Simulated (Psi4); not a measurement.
Input for Psi4:
```
memory 2 GB

molecule mol {
0 1
C     1.248371    2.383363    0.573642
C     0.502490    1.468483    0.349899
C    -0.301337    0.348048    0.077343
Br    0.697678   -1.264304   -0.286229
C    -1.632134    0.323720    0.053972
C    -2.485427    1.514053    0.320844
H     1.873937    3.201321    0.773133
H    -2.144724   -0.601144   -0.169004
H    -1.880620    2.391886    0.534053
H    -3.140930    1.316209    1.168836
H    -3.118179    1.716361   -0.543224
}

set {
  basis sto-3g
  reference rks
}

energy('pbe0')
print_variables()
```

Q: Predict the number of basis functions from Psi4 with PBE0/STO-3G.

A: 48

Q: Predict the total energy from PBE0/STO-3G.

A: -5473.304075 Ry

Q: Estimate the dipole moment that PBE0/STO-3G returns for this input.

A: 1.56 D

Q: What is the computed nuclear repulsion energy (PBE0/STO-3G)?

A: 347.3496 Eh
